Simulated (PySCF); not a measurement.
LiCl, SMILES [Li][Cl]. Heavy atoms are numbered as in [Li:1][Cl:2].

Geometry: PBE0-D3(BJ)/def2-TZVPD.

Method: B3LYP/def2-TZVPD in PySCF.

Mulliken values depend strongly on the basis, most of all with diffuse functions as here. Atomic charges (e), one atom of each kind:

```tsv
atom	Mulliken	IAO	meta-Löwdin
Li1	0.82	0.88	0.84
Cl2	-0.82	-0.88	-0.84
```
